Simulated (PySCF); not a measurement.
The PySCF input:
```python
from pyscf import gto, scf, dft

mol = gto.Mole()
mol.atom = '''
    O    -0.67653394    0.12080852    1.21849510
    C    -0.06126888    0.12894007    0.10847307
    C     0.32612189    1.21183915   -0.61146032
    C     0.29018244   -1.25671085   -0.49963221
    H     0.90307626   -1.82217287    0.20553908
    H     0.12514782    2.21732524   -0.26908379
    H     0.85011731    1.12295012   -1.55489426
    H     0.83013761   -1.16372880   -1.44247163
    H    -0.62642017   -1.82525203   -0.67133345
'''
mol.basis = 'cc-pvdz'
mol.charge = -1
mol.verbose = 4
mol.build()

mf = dft.RKS(mol)
mf.xc = 'wb97m_v'
mf.kernel()
```

**Question.** Estimate the HOMO energy that WB97M-V/cc-pVDZ (PySCF) returns for this input.

**Answer.** -1.14 eV

**Question.** What total energy does WB97M-V/cc-pVDZ give?

**Answer.** -192.4525 Eh

**Question.** Give the number of basis functions at the level WB97M-V/cc-pVDZ.

**Answer.** 81

**Question.** What is the computed nuclear repulsion energy (WB97M-V/cc-pVDZ)?

**Answer.** 112.0037 Eh
